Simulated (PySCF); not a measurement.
One entry of a table of gas-phase calculations, keyed by method.

```json
{
 "name": "4-fluorophenylboronic acid",
 "formula": "C6H6BFO2",
 "smiles": "OB(O)c1ccc(F)cc1",
 "inchi": "InChI=1S/C6H6BFO2/c8-6-3-1-5(2-4-6)7(9)10/h1-4,9-10H",
 "charge": 0,
 "multiplicity": 1,
 "geometry_level": "PBE0-D3(BJ)/def2-SVP",
 "atoms_angstrom": [
  ["O", -2.457, 1.255, -0.287],
  ["B", -1.857, 0.053, -0.04],
  ["O", -2.541, -1.106, 0.191],
  ["C", -0.295, -0.001, -0.017],
  ["C", 0.383, -1.201, 0.247],
  ["C", 1.773, -1.261, 0.271],
  ["C", 2.494, -0.098, 0.025],
  ["F", 3.826, -0.144, 0.045],
  ["C", 1.863, 1.112, -0.242],
  ["C", 0.471, 1.149, -0.26],
  ["H", -3.418, 1.245, -0.294],
  ["H", -3.499, -1.036, 0.171],
  ["H", -0.197, -2.107, 0.438],
  ["H", 2.31, -2.189, 0.476],
  ["H", 2.468, 2.001, -0.429],
  ["H", -0.038, 2.093, -0.467]
 ],
 "electronic_structure_code": "PySCF",
 "results": {
  "PBE0-D3(BJ)/def2-SVP geometry optimisation, gas phase": {
   "point_group": "C2v",
   "rotational_constants_GHz": [3.664, 0.728, 0.608]
  },
  "wB97X-D/def2-SVPD ground state and vertical TDDFT (core frozen in the response)": {
   "dipole_D": 3.8,
   "homo_eV": -8.87,
   "lumo_eV": 0.98,
   "S1_eV": 5.3,
   "strongest_line_of_6_singlets_eV": 6.92,
   "polarisability_au": 89.9,
   "r2_bohr2_about_centre_of_nuclear_charge": 1676.1,
   "singlets_eV_and_f": [
    [5.3, 0.0],
    [5.85, 0.143],
    [6.78, 0.401],
    [6.89, 0.0],
    [6.92, 0.707],
    [7.38, 0.0]
   ]
  }
 }
}
```

The rotational constants make it an asymmetric top with κ = (2B − A − C)/(A − C) = -0.92, nearer the prolate limit (−1). The dipole matches unit charges of opposite sign 0.79 Å apart (1 e·Å = 4.8032 D). A dipole of 3.80 D is allowed in C2v, and pure rotational transitions are dipole-allowed.

The values belong to the conformer `[OH:1][B:2]([OH:3])[c:4]1[cH:5][cH:6][c:7]([F:8])[cH:9][cH:10]1`: O1–B2–C4–C5 179°, H–O1–B2–O3 0°, H–O3–B2–O1 0°.

Wall-clock times with 16 atoms in the input: PBE0-D3(BJ)/def2-SVP geometry optimisation, 53 s; TDDFT wB97X-D/def2-SVPD, 59 s. They ran on one thread of Arm Neoverse V2. The times give a sense of scale, and aren't a controlled comparison. The hosts were shared with other jobs.
